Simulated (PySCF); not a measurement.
## Ionisation energy of Po³⁸⁺ by level of theory

Po³⁸⁺ [Kr] 4d10 (1S) → Po³⁹⁺ [Kr] 4d9 (2D), as a difference of total energies. Computed with PySCF 2.14 in an even-tempered Gaussian basis (18 s from 3.9 bohr⁻², ratio 2.5; 12 p from 5.1 bohr⁻², ratio 2.5; 9 d from 5.1 bohr⁻², ratio 2.5; 4 f from 26 bohr⁻², ratio 2.7; 3 g from 40 bohr⁻², ratio 2.7), with the non-relativistic Hamiltonian (point nucleus). Correlated levels: outer shells: [Ar] 3d10 frozen; virtual orbitals above 40 to 60 times the deepest correlated orbital energy dropped. The calculations carry no spin-orbit coupling.

```
                method  ionisation energy (eV)
                   UHF                  1876.2
                   LDA                  1876.4
                   PBE                  1876.2
                  PBE0                  1876.8
                r2SCAN                  1877.2
                 M06-L                  1877.9
             BHandHLYP                  1876.7
    MP2 (outer shells)                  1876.6
SCS-MP2 (outer shells)                  1876.5
```

A first-order spin-orbit estimate (lowest level to lowest level, LS coupling) adds -11.823 eV.

All relativistic terms are absent from these numbers, so their closeness to the reference says little about the methods.

For comparison: 1865 ± 4 eV (theoretical estimate listed by NIST; NIST Atomic Spectra Database, ionization energies).
